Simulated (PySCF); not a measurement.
Ranking problems on computed properties.

Species are written as SMILES; each is one conformer at its optimised geometry, gas phase, non-relativistic unless stated; the electronic structure was computed with PySCF and density fitting.

The conformers computed, where there is a choice (atom-mapped SMILES and torsion angles):
- `[CH3:1][C:2]([SiH3:3])([SiH3:4])[O:5][CH:6]([F:7])[F:8]`: C1–C2–O5–C6 71°, C2–O5–C6–F7 86°
- `[CH:1]#[C:2][c:3]1[cH:4][cH:5][c:6]([O:7][CH3:8])[c:9]([CH3:10])[cH:11]1`: C5–C6–O7–C8 0°
- `[CH3:1][CH2:2][O:3][P@:4](=[O:5])([O:6][CH3:7])[O:8][SiH3:9]`: C1–C2–O3–P4 78°, C2–O3–P4–O5 31°, O3–P4–O6–C7 -53°, O3–P4–O8–Si9 -82°
- `[CH3:1][O:2][SiH2:3][O:4][C@@H:5]([CH3:6])[CH2:7][F:8]`: C1–O2–Si3–O4 180°, O2–Si3–O4–C5 -176°, Si3–O4–C5–C6 91°, O4–C5–C7–F8 172°
- `[O:1]=[P@@:2]([OH:3])([c:4]1[cH:5][cH:6][cH:7][o:8]1)[C:9]([F:10])([F:11])[F:12]`: O1–P2–C4–C5 6°, O1–P2–C9–F10 177°, H–O3–P2–O1 -2°
- `[CH3:1]/[CH:2]=[CH:3]\[P@:4]1(=[NH:5])[CH2:6][C@H:7]([CH3:8])[CH2:9]1`: C2–C3–P4–N5 84°
- `[CH2+:1][c:2]1[cH:3][cH:4][cH:5][c:6]([N:7]([CH3:8])[CH3:9])[cH:10]1`: C5–C6–N7–C8 0°

The conformers of `C=C(O[SiH3])[Si@@H](O)[SiH2]NC` and `CC1=CCCP1N(C)C` aren't listed.

Question: Rank by smallest rotational constant, lowest first (GFN2-xTB).
A. `C#CC1=CC(C)=C(OC)C=C1`
B. `CC([SiH3])([SiH3])OC(F)F`
C. `Cc1csc2c(F)csc12`
D. `O([SiH3])[P@](OC)(=O)OCC`

Answer: A (0.544 GHz), C (0.601 GHz), D (0.736 GHz), B (0.820 GHz).

Q: By how much do the two ends of that ranking differ?

A: By 0.276 GHz, between `CC([SiH3])([SiH3])OC(F)F` and `C#Cc1ccc(OC)c(C)c1`.

Question: Rank by HOMO–LUMO gap, highest first (PBE0/pcSseg-1 at GFN2-xTB geometries).
A. `Cc1csc2c(F)csc12`
B. `C=C(O[SiH3])[Si@@H](O)[SiH2]NC`
C. `CC1=CCCP1N(C)C`
D. `CO[SiH2]O[C@@H](C)CF`

Answer: D (8.63 eV), C (6.45 eV), B (5.97 eV), A (5.38 eV).

Q: Give the two extremes of that set in kcal/mol.

A: `Cc1csc2c(F)csc12`: 124 kcal/mol; `CO[SiH2]O[C@@H](C)CF`: 199 kcal/mol.

Question: Rank by dipole moment, highest first (PBE0/pcSseg-1 at GFN2-xTB geometries).
A. `C(F)(OC([SiH3])(C)[SiH3])F`
B. `O=[P@@](O)(C1=CC=CO1)C(F)(F)F`
C. `C/C=C\[P@]1(=N)C[C@H](C)C1`
D. `C#Cc1ccc(OC)c(C)c1`
E. `CCO[P@](=O)(OC)O[SiH3]`

Answer: B (3.73 D), C (3.55 D), E (3.33 D), A (3.08 D), D (2.22 D).

Q: By how much do the two ends of that ranking differ?

A: By 1.51 D, between `O=[P@@](O)(c1ccco1)C(F)(F)F` and `C#Cc1ccc(OC)c(C)c1`.

Question: Rank by HOMO energy, highest first (PBE0/pcSseg-1 at GFN2-xTB geometries).
A. `C#Cc1ccc(OC)c(C)c1`
B. `[CH2+]c1cccc(N(C)C)c1`
C. `C/C=C\[P@]1(=N)C[C@H](C)C1`
D. `CCO[P@](=O)(OC)O[SiH3]`
E. `O=[P@@](O)(c1ccco1)C(F)(F)F`
F. `Cc1csc2c(F)csc12`
G. `[C@H](O[SiH2]OC)(C)CF`
H. `C=C(O[SiH3])[Si@@H](O)[SiH2]NC`

Answer: C (-6.09 eV), A (-6.21 eV), F (-6.39 eV), H (-6.54 eV), E (-7.64 eV), G (-8.14 eV), D (-8.53 eV), B (-10.12 eV).

Cost: 10 timed runs behind this (PBE0/pcSseg-1 NMR shielding; inputs of 15 to 23 atoms) needed 36 s to 2.4 min of wall time each (median 77 s), on one thread of Arm Neoverse N1 or Arm Neoverse V1 (where recorded). Some hosts were shared with other jobs, which can slow a run.
